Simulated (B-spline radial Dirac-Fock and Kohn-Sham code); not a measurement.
**Compton profile of At⁷⁵⁺**

System: the At⁷⁵⁺ ion, configuration 1s2 2s2 2p6.

Input file task.json (cfg lists n, l and occupation; rrms is the nuclear radius in fm):

```json
{"items": [{
  "Z": 85,
  "q": 75,
  "cfg": [[1, 0, 2], [2, 0, 2], [2, 1, 6]],
  "A": 210,
  "rrms": 5.5391,
  "do": ["scatter"],
  "s": [0.0, 0.05, 0.1, 0.15, 0.2, 0.25, 0.3, 0.35, 0.4, 0.45, 0.5, 0.6, 0.7, 0.8, 0.9, 1.0, 1.1, 1.2, 1.4, 1.6, 1.8, 2.0, 2.5, 3.0, 3.5, 4.0, 5.0, 6.0],
  "pz": [0, 0.1, 0.15, 0.22, 0.32, 0.46, 0.68, 1.0, 1.5, 2.2, 3.2, 4.7, 6.8, 10.0, 15.0, 22.0, 32.0, 47.0, 69.0, 100.0, 150.0],
  "hv_scatter": [2000, 5000, 10000, 50000, 100000, 200000, 500000, 1000000]
}]}
```

Launch: `python xray_run.py task.json out`

Level of theory: the impulse approximation on configuration-average Dirac-Fock orbitals; an atomic code on a B-spline grid. pz is in atomic units of momentum; subshell profiles are per electron, for a selection of subshells; open shells are spread over both j values by their weights.

| pz | J total | J 1s1/2 | J 2p1/2 | J 2p3/2 |
| --- | --- | --- | --- | --- |
| 0 | 0.1687 | 0.00837 | 0.0142 | 0.0163 |
| 1.5 | 0.1682 | 0.00836 | 0.0142 | 0.0163 |
| 2.2 | 0.1677 | 0.00835 | 0.0142 | 0.0163 |
| 3.2 | 0.1665 | 0.00834 | 0.0142 | 0.0163 |
| 4.7 | 0.1640 | 0.00830 | 0.0142 | 0.0162 |
| 6.8 | 0.1591 | 0.00824 | 0.0141 | 0.0162 |
| 10 | 0.1485 | 0.00809 | 0.0139 | 0.0158 |
| 15 | 0.1268 | 0.00777 | 0.0131 | 0.0145 |
| 22 | 0.09302 | 0.00715 | 0.0109 | 0.0113 |
| 32 | 0.05412 | 0.00608 | 0.00692 | 0.00626 |
| 47 | 0.02414 | 0.00442 | 0.00282 | 0.00204 |
| 69 | 0.009263 | 0.00253 | 0.000722 | 0.000382 |
| 100 | 0.003264 | 0.00111 | 0.000140 | 5.04e-05 |
| 150 | 0.0008816 | 0.000336 | 2.00e-05 | 4.24e-06 |

J(0) = 0.1687. The 2p3/2 subshell gives the largest part, 39 %.

Mean momentum ⟨p⟩ by subshell (a.u.): 1s1/2 96.4, 2s1/2 35.0, 2p1/2 45.5, 2p3/2 38.4.

Values without a named source are computed, but for edge energies of neutral atoms, which are taken from tables.
